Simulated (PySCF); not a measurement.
Calculation: PBE-D3(BJ)/def2-SVPD // PBE0-D3(BJ)/def2-SVP (PySCF). All species are isolated molecules in the gas phase. Excitations are Tamm–Dancoff values on a coarser integration grid.

Reference species: NB11H12 (neutral, multiplicity 1).

The S1 excitation (TDA) is 6.28 eV and the LUMO comes out as -1.63 eV. The dipole moment is 4.37 D. The HOMO is -7.87 eV.

After one change: the S1 excitation (TDA) drops by 1.42 eV; the LUMO drops by 1.16 eV; the dipole moment decreases by 1.68 D; the HOMO rises by 0.39 eV.

Task: What was changed between the two runs? The new species is one of these.
(A) SB11H11
(B) para-Si2B10H12
(C) ortho-P2B10H10
(D) ortho-As2B10H10

Result: C, ortho-P2B10H10
